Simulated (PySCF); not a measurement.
**Bonding in Mo(C2H4)(CO)5**

Mo(C2H4)(CO)5, C7H4MoO5 (singlet state).
Cartesian coordinates in Å at the PBE0-D3(BJ)/def2-SVP level; atoms count from 1:
```
atom  x, y, z in Å
Mo1    0.0021    0.0014   -0.5193
C2    -0.0021   -0.6934    1.8001
C3    -0.0138    0.6866    1.8031
H4    -0.9252   -1.2576    1.9565
H5     0.9288   -1.2408    1.9677
H6     0.9083    1.2483    1.9727
H7    -0.9456    1.2354    1.9617
C8    -0.0099    0.0053   -2.5173
O9    -0.0226    0.0066   -3.6635
C10    2.0448    0.0040   -0.4931
O11    3.1889    0.0048   -0.4908
C12   -2.0406   -0.0035   -0.4935
O13   -3.1846   -0.0064   -0.4909
C14    0.0044    2.0447   -0.6328
O15    0.0077    3.1839   -0.7263
C16    0.0114   -2.0404   -0.6385
O17    0.0194   -3.1792   -0.7355
```

Bond orders from the PBE0/pcSseg-1 (def2-TZVP on Mo) density (PySCF). Isolated species at its PBE0-D3(BJ)/def2-SVP geometry, gas phase. Atoms past krypton carry effective core potentials; spin–orbit coupling is left out.

**Question.** Give the Mayer order of every bond between heavy atoms, beside its length.

**Answer.** 
| bond | length (Å) | Mayer order |
| --- | --- | --- |
| Mo1–C2 | 2.421 | 0.509 |
| Mo1–C3 | 2.421 | 0.509 |
| Mo1–C8 | 1.998 | 1.036 |
| Mo1–C10 | 2.043 | 0.912 |
| Mo1–C12 | 2.043 | 0.913 |
| Mo1–C14 | 2.047 | 0.908 |
| Mo1–C16 | 2.045 | 0.910 |
| C2–C3 | 1.380 | 1.458 |
| C8–O9 | 1.146 | 2.208 |
| C10–O11 | 1.144 | 2.226 |
| C12–O13 | 1.144 | 2.227 |
| C14–O15 | 1.143 | 2.236 |
| C16–O17 | 1.143 | 2.235 |

By pair of heavy elements: C–Mo: lowest Mo1–C2 and Mo1–C3 (0.509, 2.421 Å), highest Mo1–C8 (1.036, 1.998 Å). C–O: lowest C8–O9 (2.208, 1.146 Å), highest C14–O15 and C16–O17 (2.236, 1.143 Å). Bonds named together lie within 0.004.

**Question.** And the bonds to hydrogen?

**Answer.** C–H: 0.92 (4 bonds).

**Question.** Sum the orders of all bonds at each heavy atom with more than one neighbour.

**Answer.** Mo1 5.697, C2 3.807, C3 3.807, C8 3.244, C10 3.138, C12 3.140, C14 3.144, C16 3.145. Orders between atoms that aren't bonded are not in these sums.

For a closed shell the Mayer order of atoms A and B is Σ (PS)μν (PS)νμ over the basis functions μ on A and ν on B, with P the density and S the overlap matrix.

The PBE0/pcSseg-1 Mo:def2-TZVP NMR shielding run behind this (17 atoms in its input) took 3.6 min on one thread of AMD EPYC, with a peak memory of 1.5 GiB. The host was shared with other jobs.
